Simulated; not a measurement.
Tb II, 64 electrons, occupied as [Xe] 4f9 6s1. Method: Dirac Kohn-Sham, PBE, spin-unpolarised, spherical densities, finite nucleus; open shells fill j = l - 1/2 first; Fermi nuclear charge, rms radius 5.06 fm; computed with a radial shooting solver on a logarithmic mesh with Libxc functionals.

Normalised radial functions P(r) = r R(r) (large component), r in bohr:

```
   r/bohr * 4d5/2, o 5p1/2, + 5p3/2 (the largest magnitude, 1.4, reaches the edge; | marks zero, & curves that meet)
 0.003594                             &
  0.00567                             &o
 0.009018                             *&
  0.01423                             *+o
  0.02245                             |*+o
   0.0357                             | * &
  0.05633                             |   & *
  0.08958                             o+          *
   0.1413                       o+    |              *
   0.2248                         +o  |      *
   0.3547              *              |     +o
   0.5641  *                          |    o +
     0.89             *    o +        |
    1.415           o+            *   |
    2.233                   +o        *
    3.552                           & *
    5.604                             &
    8.912                             &
```

4d5/2: eigenvalue -150.32 eV, 1 radial node at r = 0.263 bohr, <r> = 0.629 bohr, 90 % of the charge inside 0.946 bohr. 5p1/2: eigenvalue -34.281 eV, 3 radial nodes at r = 0.0881, 0.262, 0.663 bohr, <r> = 1.50 bohr, 90 % of the charge inside 2.21 bohr. 5p3/2: eigenvalue -29.908 eV, 3 radial nodes at r = 0.0950, 0.277, 0.700 bohr, <r> = 1.60 bohr, 90 % of the charge inside 2.36 bohr.

Timing: the calculation behind this took 0.13 s of wall time on one thread (processor not recorded).
